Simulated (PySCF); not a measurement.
Isomers of C5H5NO2Si. Level of theory: TDDFT CAM-B3LYP/def2-SVPD, vertical, gas phase, core orbitals frozen in the response (PySCF). Geometries: GFN2-xTB; one conformer of each isolated species. Triplets are in the Tamm–Dancoff approximation.

Question: Rank by computed lowest triplet energy, highest first.
A. `C#C[C@@H](C#N)C(=O)O[SiH3]`
B. `[C@H]1(C(=O)[SiH2]C(=O)C1)C#N`
C. `C#Cc1ncc(O[SiH3])o1`
D. `C#C/C=C(\C#N)O[SiH2]O`
E. `N#C[SiH2]C1=CCOC1=O`
F. `N#C/C=C/C(=O)[SiH2]C=O`

Answer: A (5.17 eV), E (4.05 eV), C (3.23 eV), D (2.71 eV), B (2.41 eV), F (2.25 eV).

```json
{"SMILES": "C#C[C@@H](C#N)C(=O)O[SiH3]", "T1 (eV)": "5.17", "S1 (eV)": "5.72", "α (au)": "87.7", "LUMO (eV)": "0.15", "f (S1)": "0.007", "S1 mainly": "H→L (60%)"}
{"SMILES": "N#C[SiH2]C1=CCOC1=O", "T1 (eV)": "4.05", "S1 (eV)": "5.14", "α (au)": "88.4", "LUMO (eV)": "-0.89", "f (S1)": "0.000", "S1 mainly": "H→L (89%)"}
{"SMILES": "C#Cc1ncc(O[SiH3])o1", "T1 (eV)": "3.23", "S1 (eV)": "4.93", "α (au)": "98.8", "LUMO (eV)": "-0.02", "f (S1)": "0.416", "S1 mainly": "H→L (94%)"}
{"SMILES": "C#C/C=C(\\C#N)O[SiH2]O", "T1 (eV)": "2.71", "S1 (eV)": "4.78", "α (au)": "97.8", "LUMO (eV)": "-1.06", "f (S1)": "0.412", "S1 mainly": "H→L (94%)"}
{"SMILES": "N#C[C@H]1CC(=O)[SiH2]C1=O", "T1 (eV)": "2.41", "S1 (eV)": "2.94", "α (au)": "87.6", "LUMO (eV)": "-1.63", "f (S1)": "0.001", "S1 mainly": "H→L (84%)"}
{"SMILES": "N#C/C=C/C(=O)[SiH2]C=O", "T1 (eV)": "2.25", "S1 (eV)": "2.78", "α (au)": "100.4", "LUMO (eV)": "-2.26", "f (S1)": "0.004", "S1 mainly": "H→L (62%)"}
```

H and L stand for HOMO and LUMO.

- `C#C[C@@H](C#N)C(=O)O[SiH3]`: Löwdin shares by element: HOMO carbon 57% or more, oxygen 25% or more (atoms not listed hold the other 19%); LUMO carbon 37% or more, oxygen 37% (atoms not listed hold the other 26%).
- `N#C[SiH2]C1=CCOC1=O`: Löwdin shares by element: HOMO oxygen 74%, carbon 20% or more; LUMO carbon 65% or more, oxygen 10% or more (atoms not listed hold the other 25%).
- `C#Cc1ncc(O[SiH3])o1`: Löwdin shares by element: HOMO carbon 62% or more (atoms not listed hold the other 38%); LUMO carbon 48% or more, nitrogen 19% (atoms not listed hold the other 33%).
- `C#C/C=C(\C#N)O[SiH2]O`: Löwdin shares by element: HOMO carbon 70% or more (atoms not listed hold the other 30%); LUMO carbon 53% or more, nitrogen 14% (atoms not listed hold the other 33%).
- `N#C[C@H]1CC(=O)[SiH2]C1=O`: Löwdin shares by element: HOMO oxygen 50%, silicon 14%, carbon 12% or more (atoms not listed hold the other 24%); LUMO carbon 33% or more, oxygen 16% or more, silicon 13% (atoms not listed hold the other 38%).
- `N#C/C=C/C(=O)[SiH2]C=O`: Löwdin shares by element: HOMO oxygen 52%, carbon 14% or more, silicon 12% (atoms not listed hold the other 22%); LUMO carbon 53% or more, oxygen 18% or more (atoms not listed hold the other 29%).

Cost: 6 timed runs behind this (TDDFT CAM-B3LYP/def2-SVPD; inputs of 14 atoms) needed 37 s to 3.6 min of wall time each (median 52 s), on one thread of various Arm Neoverse and Intel Xeon processors. The hosts were shared with other jobs.
